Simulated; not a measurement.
Reactions of C2H8ClGeNO (`C[NH][GeH]([Cl])[O]C`).

Calculated with an electronic-structure code (gas phase, PBE0-D4/def2-TZVP geometries, no zero-point term in ΔE). CCSD(T)/CBS adds triple-zeta CCSD(T) − MP2 to the extrapolated MP2 energy (def2 sets, frozen cores). This one scheme is used for every species, atoms too. DFT in def2-TZVPP. B3LYP here is the variant with VWN-RPA as its local correlation; programs differ in this. No spin–orbit coupling; open shells (•) take unrestricted orbitals. Spin–orbit coupling would lower the free atoms: a little for C, Cl, O; clearly for Ge. Elements past krypton have def2 core potentials. Bonds to Br, Ge, In, Se are less sure, by a few kJ/mol each and by 10 to 20 or more in all where they break to atoms, as the def2 sets lack core-valence functions. Scalar relativity is left out up to krypton. One conformer a species, not always the lowest.

```tsv
reaction	B3LYP-D4 (kcal/mol)	MP2/CBS(def2) (kcal/mol)	r2SCAN-D4 (kcal/mol)	CCSD(T)/CBS(def2) (kcal/mol)
`C[NH][GeH]([Cl])[O]C` + NH₃ → `C[O][GeH]([NH2])[Cl]` + CH₃NH₂	1.4	2.0	0.9	1.6
`C[NH][GeH]([Cl])[O]C` → 2 C• + Cl• + Ge• + 8 H• + N• + O•	1185.1	1207.5	1188.1	1190.2
`C[NH][GeH]([Cl])[O]C` → `C[O][Ge][Cl]` + CH₃NH₂	6.7	15.0	13.0	12.6
`C[NH][GeH]([Cl])[O]C` + CH₃OH → `C[O][GeH]([Cl])[O]C` + CH₃NH₂	-6.5	-5.5	-6.8	-5.8
`C[NH][GeH]([Cl])[O]C` + H–F → `C[NH][GeH]([F])[O]C` + HCl	1.1	3.4	0.7	2.0
`C[NH][GeH]([Cl])[O]C` + H₂ → `C[O][GeH2][Cl]` + CH₃NH₂	2.9	5.4	3.1	3.5
`C[NH][GeH]([Cl])[O]C` + `[OH][InH][Br]` → `C[O][InH][Br]` + `C[O][GeH]([NH2])[Cl]`	3.1	4.9	2.9	4.0
`C[NH][GeH]([Cl])[O]C` → `C[O][GeH2][Cl]` + `C=N`	35.4	40.8	38.3	37.2
`C[NH][GeH]([Cl])[O]C` + H₂Se → `C[O][GeH]([Cl])[SeH]` + CH₃NH₂	-11.2	-11.1	-11.5	-10.3
`C[NH][GeH]([Cl])[O]C` + H₂O → `C[NH][GeH]([OH])[Cl]` + CH₃OH	0.4	1.3	-0.2	0.9
```

Largest T1 diagnostic: 0.015, for `C[O][Ge][Cl]`.

Wall times of runs on species here (2 to 14 atoms): PBE0-D4/def2-TZVPP single point (19 runs), 0.05 to 8.5 s each on 2 to 4 threads, plus one NVIDIA H100 GPU for 3 of the runs; PBE0-D4/def2-TZVP relaxation (19 runs), 0.15 s to 2 min each on 2 to 4 threads, plus one NVIDIA H100 GPU for 6 of the runs. They ran on AMD EPYC 7B13 or AMD EPYC 7R13 (where recorded). Some hosts and some GPUs were shared, and the program was a development build.
